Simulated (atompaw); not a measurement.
## Building the PAW (atompaw) potential for lithium (Li) (LDA (PW92), scalar-relativistic).

Input for atompaw 4.2.0.5:

```
Li 3
LDA-PW scalarrelativistic loggrid 1500 logderivrange -2 5 176
2 2 0 0 0 0
2 0 0.5
2 1 0.5
0 0 0
c
v
v
1
3.00 2.75 2.80 2.40
y
0.35
n
y
1.7
n
custom rrkj vanderbiltortho besselshape
2 0 troulliermartins
3.00
2.05
3.00
3.00
PWSCFOUT
UPFDX 0.0125d0 UPFXMIN -7.d0 UPFZMESH 3.d0
END
```

Command:

```bash
atompaw < Li.input > Li.log
```

Output (summary file):

```
Completed calculations for Li (AE)

 Exchange-correlation type: LDA, Perdew-Wang correlation

 Radial integration grid is logarithmic
 r0 =   2.3230853E-03 h =   6.9692560E-03   n =      1500 rmax =   8.0000000E+01

 Scalar relativistic calculation

 AEatom converged in  21 iterations
   nz     =   3.00
   delta  =       9.970676611987E-17

 All Electron Orbital energies:
  n  l      occupancy      energy
  1  0      2.0000000E+00 -3.8115101E+00
  2  0      5.0000000E-01 -2.3016978E-01
  2  1      5.0000000E-01 -1.0136272E-01

 Total energy
   Total                    :      -14.60653720618439

 ---
 Completed calculations for Li (SC)

 Exchange-correlation type: LDA, Perdew-Wang correlation

 Radial integration grid is logarithmic
 r0 =   2.3230853E-03 h =   6.9692560E-03   n =      1500 rmax =   8.0000000E+01

 Scalar relativistic calculation

 SCatom converged in   1 iterations
   nz     =   3.00
   delta  =       2.150688867763E-17

 Valence Electron Orbital energies:
  n  l      occupancy      energy
   2  0      5.0000000E-01 -2.3016978E-01
   2  1      5.0000000E-01 -1.0136272E-01

 Total energy
   Total                    :      -14.60653720620009
   Valence                  :       -3.36991270667419

 PAW parameters:
       lmax =            1
         rc =    3.0004496019213001
        irc =         1029
   rc_shape =    2.7595387180808513
    rc_vloc =    2.7983045030967850
    rc_core =    2.4002010278457022
   Vloc: Norm-conserving Troullier-Martins with l= 2;e=   0.0000E+00
   Projector type: RRKJ pseudization + Vanderbilt ortho.
   Bessel compensation charge shape zeroed at   2.7595E+00

 Number of basis functions     4
 No.   n  nodes  l      Energy         Cp coeff         Occ
  1    2    1    0   -0.2301698E+00 -0.1603443E+03  0.5000000E+00
  2  999    2    0    0.3500000E+00 -0.1353189E+02  0.0000000E+00
  3    2    0    1   -0.1013627E+00 -0.9278240E+02  0.5000000E+00
  4  999    1    1    0.1700000E+01 -0.7431704E+00  0.0000000E+00

 Eigenvalues of overlap operator (in the basis of projectors):
    1        1.16146349E-01
    2        2.70343678E-01
    3        2.70739905E+01
    4        1.29810718E+04

 Orbital leakage outside PAW augmentation regions
   orb  is_core?  %out_of_sphere
   1 0    T           0.01
   2 0    F          66.87
   2 1    F          78.81

 Summary of PAW energies
   Total valence energy     :     -3.36991282629928
   Smooth energy            :      0.32444947772447
   One center               :     -3.69436230402375
   Smooth kinetic           :      0.19941087091993
   Vloc energy              :     -0.02058762494381
   Smooth exch-corr         :     -0.20875427266816
   One-center xc            :     -3.06384980652335
```

The run took about 0.69 s on one core of a shared server CPU.
